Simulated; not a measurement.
All-electron atom: Pa9+ in [Hg] 6p2. Calculated with a radial shooting solver on a logarithmic mesh with Libxc functionals: Dirac Kohn-Sham, BLYP, spin-unpolarised, spherical densities, finite nucleus; open shells fill j = l - 1/2 first; Fermi nuclear charge, rms radius 5.6995 fm.

Spin-orbit splittings of the eigenvalues, e(l+1/2) - e(l-1/2), with zeta = 2 splitting/(2l+1) and mean radii in bohr:

| shell | occ. | splitting (eV) | zeta (eV) | <r> j=l-1/2 | <r> j=l+1/2 |
|---|---|---|---|---|---|
| 2p | 6 | 3626 | 2417 | 0.04660 | 0.05669 |
| 3p | 6 | 832.9 | 555.3 | 0.1406 | 0.1588 |
| 3d | 10 | 170.0 | 68.01 | 0.1370 | 0.1424 |
| 4p | 6 | 216.1 | 144.1 | 0.3241 | 0.3604 |
| 4d | 10 | 39.89 | 15.96 | 0.3577 | 0.3686 |
| 4f | 14 | 10.30 | 2.942 | 0.3592 | 0.3646 |
| 5p | 6 | 51.03 | 34.02 | 0.7079 | 0.7844 |
| 5d | 10 | 7.761 | 3.104 | 0.8735 | 0.8988 |
| 5f | 0 | 1.147 | 0.3278 | 1.189 | 1.204 |
| 6p | 2 | 12.12 | 8.077 | 1.494 | 1.632 |

The run behind this took 0.19 s on one thread (processor not recorded).
